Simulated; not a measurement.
Minus the highest occupied eigenvalue as an estimate of the ionisation energy, Ta to Ta19+. The LB94 potential has the -1/r tail that LDA and GGA lack but no energy functional. Calculated with a radial shooting solver on a logarithmic mesh with Libxc functionals: scalar-relativistic Kohn-Sham, LB94 model potential, spin-polarised, spherical densities, finite nucleus; open shells are filled with parallel spins first (spin-orbit coupling, left out, can overturn this in heavy ions); Fermi nuclear charge, rms radius 5.3507 fm.

\begin{tabular}{lrrrrrr}
species & configuration & HOMO & -e(HOMO) (eV) & <r> (bohr) & IE, NIST (eV) & kind \\ \hline
Ta & [Xe] 4f14 5d3 6s2 & 6s down & 8.370 & 3.20 & 7.550 & exp. \\
Ta+ & [Xe] 4f14 5d3 6s1 & 5d up & 16.239 & 2.02 & 16.2 & semi-emp. \\
Ta2+ & [Xe] 4f14 5d3 & 5d up & 25.228 & 1.93 & 23 & theory \\
Ta3+ & [Xe] 4f14 5d2 & 5d up & 36.899 & 1.81 & 35 & theory \\
Ta4+ & [Xe] 4f14 5d1 & 5d up & 49.749 & 1.71 & 48.27 & semi-emp. \\
Ta5+ & [Xe] 4f14 & 4f & 93.869 & 0.626 & 94.01 & semi-emp. \\
Ta6+ & [Xe] 4f13 & 4f down & 120.23 & 0.606 & 119 & theory \\
Ta7+ & [Kr] 4d10 4f13 5s2 5p5 & 4f down & 141.02 & 0.602 & 139 & theory \\
Ta8+ & [Kr] 4d10 4f13 5s2 5p4 & 5p down & 162.30 & 1.16 & 159 & theory \\
Ta9+ & [Kr] 4d10 4f13 5s2 5p3 & 5p up & 183.20 & 1.14 & 180 & theory \\
Ta10+ & [Kr] 4d10 4f13 5s2 5p2 & 5p up & 203.24 & 1.12 & 213 & theory \\
Ta11+ & [Kr] 4d10 4f13 5s2 5p1 & 5p up & 223.85 & 1.10 & 235 & theory \\
Ta12+ & [Kr] 4d10 4f13 5s2 & 4f down & 255.52 & 0.580 & 262 & theory \\
Ta13+ & [Kr] 4d10 4f12 5s2 & 4f down & 288.85 & 0.566 & 304 & theory \\
Ta14+ & [Kr] 4d10 4f11 5s2 & 4f down & 323.60 & 0.552 & 338 & theory \\
Ta15+ & [Kr] 4d10 4f11 5s1 & 4f down & 351.81 & 0.549 & 363 & theory \\
Ta16+ & [Kr] 4d10 4f11 & 4f down & 380.29 & 0.544 & 396 & theory \\
Ta17+ & [Kr] 4d10 4f10 & 4f down & 417.92 & 0.533 & 439 & theory \\
Ta18+ & [Kr] 4d10 4f9 & 4f down & 456.82 & 0.522 & 482 & theory \\
Ta19+ & [Kr] 4d10 4f8 & 4f down & 496.95 & 0.511 & 530 & theory \\
\end{tabular}

Reference values: NIST Atomic Spectra Database (exp. = measured, semi-emp. = semi-empirical, theory = theoretical value adopted there). Open shells are spherical and high-spin; term and fine-structure splittings are not resolved. Spin-orbit splitting is averaged out at the scalar-relativistic level.

Run times: 20 timed runs behind this took 0.18 to 3.2 s of wall time each (median 0.21 s), on one thread (processor not recorded).
